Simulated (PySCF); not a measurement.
## Steps of a relaxation of AcH3(H2O)

AcH3(H2O) (singlet). PySCF 2.14.0, RKS PBE0, Ac Stuttgart RSC 1997 with ECP60, H def2-SVP, O def2-SVP; non-relativistic Hamiltonian with scalar-relativistic core potentials where named; density fitting; no spin-orbit coupling. Origin of the start: template. Columns: position (Å) and force (eV/Å). Energies are counted from the last step; some of the 7 steps are shown. Forces carry noise of the integration grid, about 0.01 to 0.03 eV/Å.

Run from Python with OMP_NUM_THREADS=2. Where DIIS fails, smearing, a level shift and second-order steps follow.
It took 54 s on 2 threads of Intel(R) Xeon(R) Platinum 8488C (Sapphire Rapids) (shared host), from the converged density of the start.

```xyz
7
step 0  E = 0.193 eV
Ac    0.1067   -0.1067    0.1067     0.77   -0.73    0.73
H     1.4635    1.2501    1.4635    -0.49   -0.36   -0.47
H    -1.2501   -1.4635    1.4635     0.36    0.47   -0.47
H     1.4635   -1.4635   -1.2501    -0.49    0.47    0.36
O    -1.4002    1.4002   -1.4002    -0.29    0.27   -0.27
H    -1.7408    2.2853   -1.1963     0.07   -0.11    0.01
H    -1.7408    1.1963   -2.2853     0.07   -0.01    0.11
```

```xyz
7
step 2  E = 0.002 eV
Ac    0.1608   -0.1532    0.1532     0.03   -0.04    0.04
H     1.3732    1.2171    1.3919     0.02    0.04    0.02
H    -1.2010   -1.3838    1.3838    -0.03   -0.02    0.02
H     1.3732   -1.3919   -1.2171     0.02   -0.02   -0.04
O    -1.3812    1.3792   -1.3792    -0.01    0.00    0.00
H    -1.7117    2.2626   -1.1685    -0.01    0.00   -0.04
H    -1.7117    1.1685   -2.2626    -0.01    0.04    0.00
```

```xyz
7
step 4  E = 0.000 eV
Ac    0.1643   -0.1600    0.1600     0.02   -0.03    0.03
H     1.3728    1.2307    1.3936    -0.01    0.00   -0.01
H    -1.2080   -1.3900    1.3900     0.00    0.00    0.00
H     1.3728   -1.3936   -1.2307    -0.01    0.01    0.00
O    -1.3877    1.3735   -1.3735    -0.01    0.02   -0.02
H    -1.7064    2.2637   -1.1742     0.00    0.01    0.01
H    -1.7064    1.1742   -2.2637     0.00   -0.01   -0.01
```

Where does the relaxation end?

It converges at step 6 in Cs:
```xyz
7
step 6  E = 0
Ac    0.1675   -0.1678    0.1678
H     1.3683    1.2400    1.3904
H    -1.2125   -1.3930    1.3930
H     1.3683   -1.3904   -1.2400
O    -1.3835    1.3733   -1.3733
H    -1.7033    2.2632   -1.1731
H    -1.7033    1.1731   -2.2632
```

How did the contacts change?


```
     contact  start (Å)  end (Å)
  Ac1–H2 (H)      2.350    2.218
  Ac1–H3 (H)      2.350    2.215
  Ac1–H4 (H)      2.350    2.218
Ac1–O5 (H2O)      2.610    2.675
```
